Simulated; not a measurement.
Species: Th2+. Configuration: [Rn] 5f1 6d1. Method: Dirac Kohn-Sham, Slater X-alpha with alpha = 0.568, spin-unpolarised, spherical densities, point nucleus; open shells fill j = l - 1/2 first; computed with a radial shooting solver on a logarithmic mesh with Libxc functionals.

Unscreened Slater integrals over Kohn-Sham orbitals (eV). Large and small components are both included. Empty in this configuration: 6d5/2.

\begin{tabular}{lr}
integral & value \\ \hline
F0(5f5/2,5f5/2) & 14.326 \\
F2(5f5/2,5f5/2) & 6.8006 \\
F4(5f5/2,5f5/2) & 4.3246 \\
F0(5f5/2,6d3/2) & 9.8175 \\
F2(5f5/2,6d3/2) & 3.7592 \\
G1(5f5/2,6d3/2) & 3.0775 \\
G3(5f5/2,6d3/2) & 2.0979 \\
F0(5f5/2,6p3/2) & 12.938 \\
F2(5f5/2,6p3/2) & 6.0667 \\
G2(5f5/2,6p3/2) & 4.6626 \\
G4(5f5/2,6p3/2) & 3.3123 \\
F0(5f5/2,6p1/2) & 13.974 \\
G2(5f5/2,6p1/2) & 5.5808 \\
F0(5f5/2,6d5/2) & 9.5207 \\
F2(5f5/2,6d5/2) & 3.5414 \\
F4(5f5/2,6d5/2) & 2.0125 \\
G1(5f5/2,6d5/2) & 2.7858 \\
G3(5f5/2,6d5/2) & 1.9183 \\
G5(5f5/2,6d5/2) & 1.3987 \\
F0(6d3/2,6d3/2) & 8.2838 \\
F2(6d3/2,6d3/2) & 4.3999 \\
F0(6d3/2,6p3/2) & 9.6241 \\
F2(6d3/2,6p3/2) & 4.6000 \\
G1(6d3/2,6p3/2) & 5.1341 \\
G3(6d3/2,6p3/2) & 3.2021 \\
F0(6d3/2,6p1/2) & 9.9075 \\
G1(6d3/2,6p1/2) & 4.0469 \\
F0(6d3/2,6d5/2) & 8.1244 \\
F2(6d3/2,6d5/2) & 4.3124 \\
G2(6d3/2,6d5/2) & 4.3050 \\
G4(6d3/2,6d5/2) & 2.8641 \\
F0(6p3/2,6p3/2) & 12.251 \\
F2(6p3/2,6p3/2) & 6.6845 \\
F0(6p3/2,6p1/2) & 12.974 \\
G2(6p3/2,6p1/2) & 6.7204 \\
F0(6p3/2,6d5/2) & 9.3526 \\
F2(6p3/2,6d5/2) & 4.3536 \\
G1(6p3/2,6d5/2) & 4.6637 \\
G3(6p3/2,6d5/2) & 2.9180 \\
F0(6p1/2,6p1/2) & 13.906 \\
F0(6p1/2,6d5/2) & 9.6049 \\
G3(6p1/2,6d5/2) & 2.2692 \\
F0(6d5/2,6d5/2) & 7.9760 \\
F2(6d5/2,6d5/2) & 4.2417 \\
F4(6d5/2,6d5/2) & 2.8219 \\
\end{tabular}

Time and hardware: the calculation behind this took 0.2 s (wall time) on one thread (processor not recorded).
